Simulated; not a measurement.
Born–Oppenheimer molecular dynamics of Cl2H4SSi (8 atoms, charge 0, multiplicity 1). It starts at the highest image of a converged band. Of that band: The profile has 2 maxima (images 1, 6) with wells between them (image 4): this band takes more than one step, which may be the mechanism or a detour left from its start path. Neighbouring images differ by up to 2.5 eV, so the band resolves the path poorly. A vibrational analysis at the climbing image gives one clearly imaginary mode, 1462i cm⁻¹: a first-order saddle point.

Method: RKS BHLYP-D4/def2-SVP.

* ensemble: NVE (velocity Verlet)
* time step: 0.5 fs
* steps asked: 200
* starting velocities drawn for: 300 K
* seed: 10040

First frame:

```xyz
8
Properties=species:S:1:pos:R:3
Si 0.287 0.170 0.016
H -0.293 0.134 1.616
Cl 2.159 -0.476 -0.603
Cl -0.901 1.348 -1.183
H -0.410 -1.126 -0.087
S 1.202 2.172 1.059
H 2.274 1.580 1.611
H 0.182 0.993 1.690
```

Task: What does the run give?

Result: All steps were run.

| Quantity | Value |
| --- | --- |
| steps done | 200 |
| time covered | 100 fs |
| mean temperature over the second half | 2671 K |
| spread of the potential energy over the second half | 21.4 meV per atom |
| mean potential energy of the second half above the start | -229.9 meV per atom |

The conserved energy stayed within 0.42 meV per atom of its start (net change -0.4 meV per atom), so the integration is sound. The kinetic energy rose, since the run started high on the potential surface and went downhill. It ends in pieces (Cl2H2Si + H2S), so much of that is their flight and rotation, not heat. A run of 0.1 ps of so small a system gives no equilibrium averages. The orbitals stay closed-shell, which can raise the energy where a bond breaks towards radicals; this wasn't checked here.

Task: What happens to the structure?

Result: Between its relaxed ends the band would form Si1–S6, H2–H8 and break Si1–H2, S6–H8. These pairs go: Si1–S6 2.44 → 5.15 Å, H2–H8 0.98 → 4.71 Å, Si1–H2 1.70 → 1.44 Å, S6–H8 1.68 → 1.37 Å. In the last frame they stand as before the step (other bonds may differ from the relaxed reactants and products). It ends as Cl2H2Si + H2S. Pairs count as bonded within 1.25 times the sum of covalent radii (0.12 Å more for H–H). This is one draw of velocities; another would differ in detail.

Task: How do temperature and energy run in time?

Result: 
```tsv
time (fs)	T (K)	potential energy less start (eV)	conserved less start (meV/atom)
0.0	300	0.000	0.00
8.0	416	-0.089	0.14
16.0	1689	-1.080	-0.29
24.0	2364	-1.603	-0.27
32.0	2276	-1.532	0.06
40.0	2865	-1.988	0.21
48.0	2676	-1.843	-0.10
56.0	2781	-1.926	-0.20
64.0	3014	-2.105	-0.03
72.0	2607	-1.789	-0.01
80.0	2475	-1.689	-0.22
88.0	2827	-1.961	-0.19
96.0	2344	-1.584	0.16
```

The run took 6.9 min on 2 threads of Arm Neoverse V1, with other jobs on the host, peak memory 0.2 GiB.
